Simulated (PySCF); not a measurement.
C$_{3}$H$_{7}$O$_{2}$, charge -1, singlet, geometry from GFN2-xTB (a state made from the parent by changing its charge) (in this run its highest filled SCF level lies above zero, so its values depend strongly on the basis, on diffuse functions most of all); CAMB3LYP/6-31G (PySCF).

PySCF was given this input:
```python
from pyscf import gto, scf, dft

mol = gto.M(
    atom='''
C     1.16148178    1.07440931   -0.01354193
C     0.58090193   -0.37898641    0.11992827
O     0.95245009   -1.03689518    1.18436146
C    -0.99023775   -0.23630440    0.04919814
O    -1.46724584    0.33697079   -1.17264370
H     0.90045085    1.65004019    0.87414380
H     2.24706218    1.02474447   -0.08483372
H     0.76101945    1.56673367   -0.89947361
H     0.85550716   -0.89054420   -0.87139428
H    -1.31548879    0.37882895    0.90120237
H    -1.41362368   -1.24223813    0.17707521
H    -2.42943692    0.35711934   -1.12396889
''',
    basis='6-31g',
    charge=-1,
    verbose=4,
)

mf = dft.RKS(mol)
mf.xc = 'camb3lyp'
mf.kernel()
```

Output, abridged:

```
PySCF version 2.14.0

[INPUT] verbose = 4
[INPUT] num. atoms = 12
[INPUT] num. electrons = 42
[INPUT] charge = -1
[INPUT] spin (= nelec alpha-beta = 2S) = 0
[INPUT] symmetry False subgroup None
[INPUT] Mole.unit = angstrom
[INPUT] Symbol           X                Y                Z      unit          X                Y                Z       unit  Magmom
[INPUT]  1 C      1.161481780000   1.074409310000  -0.013541930000 AA    2.194882462872   2.030339341583  -0.025590538898 Bohr   0.0
[INPUT]  2 C      0.580901930000  -0.378986410000   0.119928270000 AA    1.097745552931  -0.716180519832   0.226631584893 Bohr   0.0
[INPUT]  3 O      0.952450090000  -1.036895180000   1.184361460000 AA    1.799869817417  -1.959447910082   2.238118791890 Bohr   0.0
[INPUT]  4 C     -0.990237750000  -0.236304400000   0.049198140000 AA   -1.871278145706  -0.446550598030   0.092971010438 Bohr   0.0
[INPUT]  5 O     -1.467245840000   0.336970790000  -1.172643700000 AA   -2.772692795007   0.636782505078  -2.215975434697 Bohr   0.0
[INPUT]  6 H      0.900450850000   1.650040190000   0.874143800000 AA    1.701605495132   3.118124053625   1.651892375487 Bohr   0.0
[INPUT]  7 H      2.247062180000   1.024744470000  -0.084833720000 AA    4.246332105068   1.936486395963  -0.160312496928 Bohr   0.0
[INPUT]  8 H      0.761019450000   1.566733670000  -0.899473610000 AA    1.438118335967   2.960697546435  -1.699758779174 Bohr   0.0
[INPUT]  9 H      0.855507160000  -0.890544200000  -0.871394280000 AA    1.616674230004  -1.682884639820  -1.646696535713 Bohr   0.0
[INPUT] 10 H     -1.315488790000   0.378828950000   0.901202370000 AA   -2.485913533035   0.715882963557   1.703025662109 Bohr   0.0
[INPUT] 11 H     -1.413623680000  -1.242238130000   0.177075210000 AA   -2.671361598400  -2.347489847192   0.334623650350 Bohr   0.0
[INPUT] 12 H     -2.429436920000   0.357119340000  -1.123968890000 AA   -4.590970415707   0.674857746385  -2.123993374631 Bohr   0.0

nuclear repulsion = 182.882970954139
number of shells = 39
number of NR pGTOs = 138
number of NR cGTOs = 59
basis = 6-31g
ecp = {}

******** <class 'pyscf.dft.rks.RKS'> ********
method = RKS
initial guess = minao
damping factor = 0
level_shift factor = 0
DIIS = <class 'pyscf.scf.diis.CDIIS'>
diis_start_cycle = 1
diis_space = 8
diis_damp = 0
SCF conv_tol = 1e-09
SCF conv_tol_grad = None
SCF max_cycles = 50
direct_scf = True
direct_scf_tol = 1e-13
XC library pyscf.dft.libxc version 7.1.2
    S. Lehtola, C. Steigemann, M. J. T. Oliveira, and M. A. L. Marques,  SoftwareX 7, 1–5 (2018)
XC functionals = camb3lyp
    T. Yanai, D. P. Tew, and N. C. Handy,  Chem. Phys. Lett. 393, 51 (2004)
radial grids:
    Treutler-Ahlrichs [JCP 102, 346 (1995); DOI:10.1063/1.469408] (M4) radial grids

becke partition: Becke, JCP 88, 2547 (1988); DOI:10.1063/1.454033
pruning grids: <function nwchem_prune>
grids dens level: 3
symmetrized grids: False
atomic radii adjust function: <function treutler_atomic_radii_adjust>
small_rho_cutoff = 0
Set gradient conv threshold to 3.16228e-05
Initial guess from minao.
tot grids = 139176
init E= -269.134843207747
  HOMO = -0.303452914375719  LUMO = 0.0548462354466894  gap/eV = 9.74982
cycle= 1 E= -268.460720366708  delta_E= 0.674  |g|=  1.1  |ddm|= 3.08
  HOMO = 0.24448200077847  LUMO = 0.277971015297791  gap/eV = 0.91128
cycle= 2 E= -268.125031703196  delta_E= 0.336  |g|=  1.7  |ddm|= 5.72
  HOMO = -0.00521898531147347  LUMO = 0.277476105180217  gap/eV = 7.69253
cycle= 3 E= -268.707995213845  delta_E= -0.583  |g|= 0.222  |ddm|= 4.43
  HOMO = 0.00966982237954994  LUMO = 0.263099080159617  gap/eV = 6.89616
cycle= 4 E= -268.717120589838  delta_E= -0.00913  |g|= 0.0867  |ddm|= 0.379
  HOMO = 0.00311199754349456  LUMO = 0.26870059654114  gap/eV = 7.22703
cycle= 5 E= -268.718574912025  delta_E= -0.00145  |g|= 0.014  |ddm|= 0.0929
  HOMO = 0.00366988425087378  LUMO = 0.269420440902257  gap/eV = 7.23144
cycle= 6 E= -268.718629006746  delta_E= -5.41e-05  |g|= 0.00437  |ddm|= 0.0257
  HOMO = 0.00277484835305541  LUMO = 0.269744976793692  gap/eV = 7.26463
cycle= 7 E= -268.718636878403  delta_E= -7.87e-06  |g|= 0.000702  |ddm|= 0.0149
  HOMO = 0.00285832798597818  LUMO = 0.269673389125998  gap/eV = 7.26041
cycle= 8 E= -268.718637382721  delta_E= -5.04e-07  |g|= 0.000218  |ddm|= 0.00516
  HOMO = 0.00290293153230925  LUMO = 0.269665968638074  gap/eV = 7.25899
cycle= 9 E= -268.718637416771  delta_E= -3.41e-08  |g|= 0.000106  |ddm|= 0.00134
  HOMO = 0.00290892821537225  LUMO = 0.269660689261159  gap/eV = 7.25869
cycle= 10 E= -268.718637421453  delta_E= -4.68e-09  |g|= 1.53e-05  |ddm|= 0.000392
  HOMO = 0.00290769472727526  LUMO = 0.26966285975467  gap/eV = 7.25878
cycle= 11 E= -268.718637421626  delta_E= -1.73e-10  |g|= 3.27e-06  |ddm|= 9.01e-05
  HOMO = 0.00290773997821026  LUMO = 0.269663055900961  gap/eV = 7.25878
Extra cycle  E= -268.718637421633  delta_E= -7.16e-12  |g|= 2.47e-06  |ddm|= 2.1e-05
converged SCF energy = -268.718637421633
```
